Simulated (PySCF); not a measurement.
# TDDFT excited states: CAgClO

Compound: Ag(CO)Cl, CAgClO (singlet state).
Cartesian coordinates in Å at the PBE0-D3(BJ)/def2-SVP level; atoms count from 1:
```xyz
4
CAgClO angstrom
Ag    -0.0122    0.0105   -0.7149
C     -0.0062    0.0050    1.2865
O      0.0164   -0.0143    2.4128
Cl     0.0019   -0.0013   -2.9845
```

Method: TDDFT CAM-B3LYP/def2-SVPD, vertical, gas phase, core orbitals frozen in the response, def2 core potentials past Kr in PySCF 2.14.0, density-fitted response routines. Spin–orbit coupling is left out.

Problem. Predict the UV-vis stick spectrum at this level.

Solution. 

```
state  E (eV)  λ (nm)  ν̃ (cm⁻¹)       f  |μ| (D)  main configurations (H = HOMO, L = LUMO)
   S1    4.67   265.2      37700  0.0000     0.02                        H-1/H→L/L+1 (≥96%)
   S2    4.71   263.0      38030  0.0000     0.01                        H-1/H→L/L+1 (≥94%)
   S3    4.71   263.0      38030  0.0000     0.01                        H-1/H→L/L+1 (≥94%)
   S4    4.92   252.2      39650   0.029     1.26           H-2→L/L+1 (90%), H-3→L/L+1 (8%)
   S5    4.92   252.2      39650   0.029     1.26           H-2→L/L+1 (91%), H-3→L/L+1 (8%)
   S6    5.22   237.7      42080   0.184     3.05                        H-1/H→L/L+1 (≥95%)
   S7    6.13   202.4      49410   0.047     1.42                          H-1/H→L+2 (≥92%)
   S8    6.13   202.4      49410   0.047     1.42                          H-1/H→L+2 (≥92%)
   S9    6.56   189.1      52880  0.0000     0.00          H-4→L/L+1 (50%), H-5→L/L+1 (49%)
  S10    6.56   189.1      52880  0.0000     0.00          H-5→L/L+1 (50%), H-4→L/L+1 (49%)
```

Triplets (Tamm–Dancoff): T1 4.54 eV, H-1/H→L/L+1 (≥93%); T2 4.60 eV, H-1/H→L/L+1 (≥78%); T3 4.60 eV, H-1/H→L/L+1 (≥78%); T4 4.61 eV, H-2→L/L+1 (≥79%), H-3→L/L+1 (≥16%).

The lowest singlet lies at 4.67 eV (265 nm, ultraviolet) and is dark (f under 0.0005); its leading configuration is HOMO-1/HOMO→LUMO/LUMO+1 (≥96%). The most intense listed level is S6 at 5.22 eV (238 nm, f = 0.184), 0.54 eV above S1. S2/S3, S4/S5, S7/S8 and S9/S10 lie within about 0.01 eV of each other in each set. For S1 the Löwdin share of silver is 9% in HOMO-1 and 22% in LUMO; for S6 the Löwdin share of silver is 9% in HOMO-1 and 22% in LUMO+1. Of the 10 states listed, 5 reach f = 0.01 and 5 stay under 0.0005. The listed states span 1.88 eV, and the widest gap between neighbours is 0.91 eV (S6 to S7). Orbitals of the list HOMO-3 to LUMO+2 that lie within 0.01 eV of each other are written together with a slash and their weights summed (≥ marks a lower bound); for degenerate orbitals outside that list single weights are arbitrary. Only the lowest 10 singlets were computed, as vertical energies without vibronic structure.

Timing: the TDDFT CAM-B3LYP/def2-SVPD run behind this (4 atoms in its input) took 8.2 s on one thread (processor not recorded).
